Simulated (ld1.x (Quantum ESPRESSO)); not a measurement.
# revPBE TM dataset for Cr, scalar-relativistic all-electron reference.

Cr, norm-conserving Troullier–Martins (Kleinman–Bylander form), made with ld1.x (Quantum ESPRESSO) 7.5 (revPBE, scalar-relativistic). Core [Ar], reference 3d5 4s0.75 4p0.25. Waves: 4p (bound): rc 3.05 bohr; 3d (bound): rc 2.05 bohr; 4s (bound): rc 2.65 bohr. Local part: the s channel. Core correction: Bessel-smoothed model core, default radius (core density twice the valence density).

All-electron outer shells of the reference configuration (revPBE, scalar-relativistic, ld1.x):

```csv
shell,level (eV),outermost node (bohr),outermost maximum (bohr)
3s,-74.40,0.36,0.78
3p,-45.81,0.33,0.80
4s,-4.19,1.12,2.74
3d,-3.22,–,0.84
4p,-1.16,1.25,3.89
```

Q: Estimate the cutoffs (Ry, on a coarse ladder) from which the occupation-weighted sum of valence levels, in a spherical-Bessel basis at the reference potential, stays within 10 and 1 mRy of its value at 400 Ry.

A: 60 Ry and 90 Ry.

Q: Does the potential have ghost states?

A: No extra level below or beside the all-electron valence levels (p, d, s, f tested).

Q: Which valence shell sets the plane-wave cutoff?

A: 3d: its level needs 60 Ry to come within 1 mRy, against 15 Ry for 4s.

Its largest configuration-test error is -1079 meV (3d3 4s0 4p0), which is poor. 1 of 7 tests not solved or not reliable.

Time and hardware: the calculation behind this took 1.1 s of wall time on one thread (processor not recorded).
